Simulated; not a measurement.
Problem. Th4+, configuration [Rn]. All-electron calculation, Dirac Kohn-Sham, PBEsol, spin-unpolarised, spherical densities, finite nucleus; Fermi nuclear charge, rms radius 5.7848 fm. Program: a radial shooting solver on a logarithmic mesh with Libxc functionals. Some entries of the table are withheld. Estimate them.

orbital  occ.  eigenvalue (hartree)  <1/r> (bohr^-1)
1s1/2       2             -4030.018              (1)
2s1/2       2             -747.5822            29.65
2p1/2       2             -721.1248            29.63
2p3/2       4             -595.0467            22.21
3s1/2       2             -188.2478            10.81
3p1/2       2             -176.0686            10.73
3p3/2       4             -147.1959            8.774
3d3/2       4             -127.4775            8.678
3d5/2       6             -121.5492            8.274
4s1/2       2             -48.21895            4.631
4p1/2       2             -42.74240            4.524
4p3/2       4             -35.29729            3.849
4d3/2       4             -26.45435            3.667
4d5/2       6             -25.07666            3.525
4f5/2       6             -13.47410              (2)
4f7/2       8             -13.12281              (3)
5s1/2       2             -11.56758            2.037
5p1/2       2              -9.47571              (4)
5p3/2       4              -7.76428              (5)
5d3/2       4              -4.68918            1.455
5d5/2       6              -4.43687            1.403
6s1/2       2                   (6)              (7)
6p1/2       2              -2.25147           0.7842
6p3/2       4              -1.94065           0.6927

Solution. 
(1) 1s1/2 <1/r> (bohr^-1): 117.8
(2) 4f5/2 <1/r> (bohr^-1): 3.248
(3) 4f7/2 <1/r> (bohr^-1): 3.195
(4) 5p1/2 <1/r> (bohr^-1): 1.926
(5) 5p3/2 <1/r> (bohr^-1): 1.679
(6) 6s1/2 eigenvalue (hartree): -2.86987
(7) 6s1/2 <1/r> (bohr^-1): 0.8743

The run behind this needed 0.15 s (wall time) on one thread of Arm Neoverse V2. The host was shared with other jobs.
